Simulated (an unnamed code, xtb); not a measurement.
PBE against PBE0 for GeFCl3, multiplicity 1. Each level is taken at its own relaxed geometries (xtb for GFN2-xTB; the unnamed code for the rest; where no basis is named, def2-TZVP; DFT functionals carry a dispersion term only where D3 is named).

The structure compared is the lowest at PBE0 among those that both levels reach and that pass the checks made (modes over 15 cm⁻¹, clear bonding, no singlet with degenerate open orbitals and, where defined, T1 under 0.022 for singlets or 0.03 for open shells and <S²> within 0.1 of the pure value). Its geometry at PBE0:

```xyz
5

Ge     0.0283     0.0000    -0.0457
F      1.2295     0.0000    -1.2646
Cl     0.2961     1.7394     1.1134
Cl    -1.8499     0.0000    -1.0011
Cl     0.2961    -1.7394     1.1134
```
Charge 0, spin multiplicity 1.

```csv
quantity,GFN2-xTB,PBE,PBE0,PBE − PBE0
"C2v saddle (square planar, trans Cl/Cl, Cl/F; mode on F/Cl atoms) above the C3v minimum (kcal/mol)",30.6,44.4,49.8,-5.4
mean Cl–Ge bond (Å),2.103,2.130,2.107,+0.023
mean F–Ge bond (Å),1.777,1.737,1.711,+0.025
highest mode (cm⁻¹),425,695,742,-46
harmonic zero-point energy (kcal/mol),3.08,4.01,4.25,-0.25
```

Energy differences are electronic, without zero-point terms. The ab initio and DFT runs are restricted. Only some starts were tried; other isomers or loose complexes may lie lower. Modes are matched by rank, not by symmetry. 

PBE0 is itself an approximate functional, so these are differences between two approximations. Differences are taken before rounding.
Bonds are judged by distance (1.2 times the sum of covalent radii, 1.32 for bridging hydrogen, 1.5 where pieces are held stiffly; atoms across a flat four-ring of two O, N, S or halogen bridges, and doubly bridged s-block atoms, are not joined).
